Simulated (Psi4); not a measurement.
CH3AlF2, charge +2, singlet, at a GFN2-xTB geometry of the parent state (such geometries of metal compounds can be far from the true shape) (a state made from the parent by changing its charge); PBE0/def2-SV(P) run with Psi4 1.11.

Input for Psi4:
```
memory 2 GB

molecule {
2 1
Al    0.16582743    0.13326291    0.00530415
C    -1.49424149   -1.15936547   -0.06057599
H    -1.15408154   -1.98388762   -0.70042866
H    -2.28282133   -0.52474443   -0.48523813
H    -1.63358931   -1.45251016    0.98807008
F    -0.15547099    1.61363510   -0.57832043
F     1.47549151   -0.59308873    0.63299806
}

set {
  basis def2-sv(p)
}

energy('pbe0')
print_variables()
```

Output, abridged:

```
   => Loading Basis Set <=

    Name: DEF2-SV(P)
    Role: ORBITAL
    Keyword: BASIS

         ---------------------------------------------------------
                                   SCF
               by Justin Turney, Rob Parrish, Andy Simmonett
                          and Daniel G. A. Smith
                              RKS Reference
         ---------------------------------------------------------

  ==> Geometry <==

    Molecular point group: c1
    Full point group: C1

    Geometry (in Angstrom), charge = 2, multiplicity = 1:

       Center              X                  Y                   Z               Mass
    ------------   -----------------  -----------------  -----------------  -----------------
         AL           0.084435601751     0.069766031905     0.002106135307    26.981538530000
         C           -1.575633318249    -1.222862348095    -0.063774004693    12.000000000000
         H           -1.235473368249    -2.047384498095    -0.703626674693     1.007825032230
         H           -2.364213158249    -0.588241308095    -0.488436144693     1.007825032230
         H           -1.714981138249    -1.516007038095     0.984872065307     1.007825032230
         F           -0.236862818249     1.550138221905    -0.581518444693    18.998403162730
         F            1.394099681751    -0.656585608095     0.629800045307    18.998403162730

  Running in c1 symmetry.

  Rotational constants: A =      0.19769  B =      0.18928  C =      0.09861 [cm^-1]
  Rotational constants: A =   5926.47230  B =   5674.40390  C =   2956.32888 [MHz]
  Nuclear repulsion =  154.303791416082845

  Charge       = 2
  Multiplicity = 1
  Electrons    = 38
  Nalpha       = 19
  Nbeta        = 19

  ==> Algorithm <==

  SCF Algorithm Type is DF.
  DIIS enabled.
  MOM disabled.
  Fractional occupation disabled.
  Guess Type is SAD.
  Energy threshold   = 1.00e-06
  Density threshold  = 1.00e-06
  Integral threshold = 1.00e-12

  ==> Primary Basis <==

  Basis Set: DEF2-SV(P)
    Blend: DEF2-SV(P)
    Number of shells: 32
    Number of basis functions: 66
    Number of Cartesian functions: 70
    Spherical Harmonics?: true
    Max angular momentum: 2

  ==> DFT Potential <==

   => LibXC <=

    Version 7.1.2
    S. Lehtola, C. Steigemann, M. J. T. Oliveira, and M. A. L. Marques,  SoftwareX 7, 1–5 (2018) (10.1016/j.softx.2017.11.002)

   => Composite Functional: PBE0 <=

    PBE0 Hyb-GGA Exchange-Correlation Functional

    C. Adamo and V. Barone,  J. Chem. Phys. 110, 6158 (1999) (10.1063/1.478522)
    M. Ernzerhof and G. E. Scuseria,  J. Chem. Phys. 110, 5029 (1999) (10.1063/1.478401)

    Deriv               =              1
    GGA                 =           TRUE
    Meta                =          FALSE

    Exchange Hybrid     =           TRUE
    MP2 Hybrid          =          FALSE

   => Exchange Functionals <=

    0.7500   Perdew, Burke & Ernzerhof

   => Exact (HF) Exchange <=

    0.2500               HF

   => Correlation Functionals <=

    1.0000   Perdew, Burke & Ernzerhof

   => LibXC Density Thresholds  <==

    XC_HYB_GGA_XC_PBEH:  1.00E-15

   => Molecular Quadrature <=

    Radial Scheme          =       TREUTLER
    Pruning Scheme         =           NONE
    Nuclear Scheme         =       TREUTLER

    Blocking Scheme        =         OCTREE
    BS radius alpha        =              1
    Pruning alpha          =              1
    Radial Points          =             75
    Spherical Points       =            302
    Total Points           =         152367
    Total Blocks           =           1213
    Max Points             =            256
    Max Functions          =             64
    Weights Tolerance      =       1.00E-15

   => Loading Basis Set <=

    Name: (DEF2-SV(P) AUX)
    Role: JKFIT
    Keyword: DF_BASIS_SCF

  ==> Integral Setup <==

  SCF_SUBTYPE=INCORE selected. In-core MEM_DF algorithm will be used.
  Using in-core AOs.

  ==> MemDFJK: Density-Fitted J/K Matrices <==

[...]
    wK tasked:                   No
    Algorithm:                 Core
    Schwarz Cutoff:           1E-12
    Mask sparsity (%):       1.9284
    Fitting Condition:        1E-10

   => Auxiliary Basis Set <=

  Basis Set: (DEF2-SV(P) AUX)
    Blend: DEF2-UNIVERSAL-JKFIT
    Number of shells: 131
    Number of basis functions: 411
    Number of Cartesian functions: 490
    Spherical Harmonics?: true
    Max angular momentum: 4

  Minimum eigenvalue in the overlap matrix is 1.5351355467E-02.
  Reciprocal condition number of the overlap matrix is 3.0463256368E-03.
    Using symmetric orthogonalization.

  ==> Pre-Iterations <==

  SCF Guess: Superposition of Atomic Densities via on-the-fly atomic UHF (no occupation information).

   -------------------------
    Irrep   Nso     Nmo
   -------------------------
     A         66      66
   -------------------------
    Total      66      66
   -------------------------

  ==> Iterations <==

                           Total Energy        Delta E     RMS |[F,P]|

   @DF-RKS iter SAD:  -480.60373191265137   -4.80604e+02   0.00000e+00
   @DF-RKS iter   1:  -480.25126454309157    3.52467e-01   8.92305e-03 ADIIS/DIIS
   @DF-RKS iter   2:  -478.47624323072193    1.77502e+00   2.96459e-02 ADIIS/DIIS
   @DF-RKS iter   3:  -480.40116602376628   -1.92492e+00   3.26342e-03 ADIIS/DIIS
   @DF-RKS iter   4:  -480.28195366328856    1.19212e-01   8.22588e-03 ADIIS/DIIS
   @DF-RKS iter   5:  -480.41655342820201   -1.34600e-01   1.90362e-03 ADIIS/DIIS
   @DF-RKS iter   6:  -480.42446746017254   -7.91403e-03   5.95841e-04 ADIIS/DIIS
   @DF-RKS iter   7:  -480.42491364977747   -4.46190e-04   2.78152e-04 ADIIS/DIIS
   @DF-RKS iter   8:  -480.42509025981457   -1.76610e-04   5.74601e-05 DIIS
   @DF-RKS iter   9:  -480.42509728129238   -7.02148e-06   1.44399e-05 DIIS
   @DF-RKS iter  10:  -480.42509771507008   -4.33778e-07   1.03639e-06 DIIS
   @DF-RKS iter  11:  -480.42509771814264   -3.07256e-09   1.54085e-07 DIIS
  Energy and wave function converged.

  ==> Post-Iterations <==

   Electrons on quadrature grid:
      Ntotal   =   37.9999544696 ; deviation = -4.553e-05

    Orbital Energies [Eh]
    ---------------------

    Doubly Occupied:

[...]
      19A     -0.902515

    Virtual:

[...]
    Final Occupation by Irrep:
              A
    DOCC [    19 ]
    NA   [    19 ]
    NB   [    19 ]

  @DF-RKS Final Energy:  -480.42509771814264

   => Energetics <=

    Nuclear Repulsion Energy =            154.3037914160828450
    One-Electron Energy =                -954.8666223397202657
    Two-Electron Energy =                 354.2772870630075772
    DFT Exchange-Correlation Energy =     -34.1395538575128157
    Empirical Dispersion Energy =           0.0000000000000000
    VV10 Nonlocal Energy =                  0.0000000000000000
    Total Energy =                       -480.4250977181426379

Computation Completed

Properties will be evaluated at   0.000000,   0.000000,   0.000000 [a0]

Properties computed using the SCF density matrix

 Multipole Moments:

 ------------------------------------------------------------------------------------
     Multipole            Electronic (a.u.)      Nuclear  (a.u.)        Total (a.u.)
 ------------------------------------------------------------------------------------

 L = 1.  Multiply by 2.5417464519 to convert [e a0] to [Debye]
 Dipole X            :          3.1316203           -6.1523303           -3.0207100
 Dipole Y            :          2.4458903           -4.7996681           -2.3537778
 Dipole Z            :          0.1227396           -0.2417349           -0.1189953
 Magnitude           :                                                    3.8313338

 ------------------------------------------------------------------------------------

  Variable Map:
  ----------------------------------------------------------------------------
[...]
  Array Variable Map:
  ----------------------------------------------------------------------------
[...]
[...]
```
